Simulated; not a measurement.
Results of a calculation; reference values are marked as such.
All-electron atom: Rn3+ in [Hg] 6p2.75 7s0.25 (fractional occupations, a model configuration). Code: a radial shooting solver on a logarithmic mesh with Libxc functionals. Model: scalar-relativistic Kohn-Sham, PBE, spin-polarised, spherical densities, point nucleus; open shells are filled with parallel spins first (spin-orbit coupling, left out, can overturn this in heavy ions).

X-ray form factor f0, the Fourier transform of the density (f0(0) = 83):

| sin(theta)/lambda (1/angstrom) | f0 (electrons) |
|---|---|
| 0.05 | 82.088 |
| 0.1 | 79.619 |
| 0.15 | 76.175 |
| 0.2 | 72.302 |
| 0.25 | 68.364 |
| 0.3 | 64.563 |
| 0.4 | 57.652 |
| 0.5 | 51.687 |
| 0.6 | 46.576 |
| 0.8 | 38.483 |
| 1 | 32.344 |
| 1.25 | 26.276 |
| 1.5 | 21.625 |
| 2 | 16.058 |

Timing: the calculation behind this took 0.46 s on one thread of Intel Xeon Platinum 8375C. The host was shared with other jobs.
